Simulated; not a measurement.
Values are calculated unless marked as measured or tabulated.
Exchange energies: the exact (Fock) value of the Kohn-Sham orbitals and density-functional approximations, as 100 (|E| - |E exact|)/|E exact|, negative where the magnitude is too small. Species: Ar3+ [Ne] 3s2 3p3; Eu [Xe] 4f7 6s2; Og [Rn] 5f14 6d10 7s2 7p6; Mo+ [Kr] 4d5. Code: a radial shooting solver on a logarithmic mesh with Libxc functionals. Model: non-relativistic Kohn-Sham, PBE, spin-polarised, spherical densities, point nucleus. Every spin shell is full or empty, so the densities are truly spherical. Functionals are evaluated on that one density, not self-consistently.

| functional | Ar3+ | Eu | Og | Mo+ |
|---|---|---|---|---|
| exact (hartree) | -29.0198 | -230.294 | -645.760 | -119.696 |
| LDA | -7.80 | -4.20 | -3.22 | -5.21 |
| B88 | -0.02 | +0.20 | +0.01 | +0.04 |
| PBE | -0.56 | -0.24 | -0.36 | -0.43 |
| PBEsol | -3.44 | -1.89 | -1.57 | -2.40 |
| revPBE | -0.16 | -0.13 | -0.30 | -0.26 |
| RPBE | -0.02 | -0.08 | -0.28 | -0.20 |
| PW91 | -0.14 | +0.17 | 0.00 | 0.00 |
| WC | -1.57 | -0.59 | -0.56 | -0.92 |
| B86b | +0.05 | +0.15 | -0.07 | +0.03 |
| APBE | +0.55 | +0.43 | +0.14 | +0.36 |
| TPSS | +0.17 | -0.22 | -0.54 | -0.20 |
| revTPSS | -0.52 | -0.79 | -0.90 | -0.87 |
| SCAN | +0.26 | +0.22 | -0.09 | +0.22 |
| MVS | -0.24 | +0.15 | -0.02 | +0.06 |

Time and hardware: 4 timed runs behind this took 0.12 to 0.38 s of wall time each, on one thread (processor not recorded).
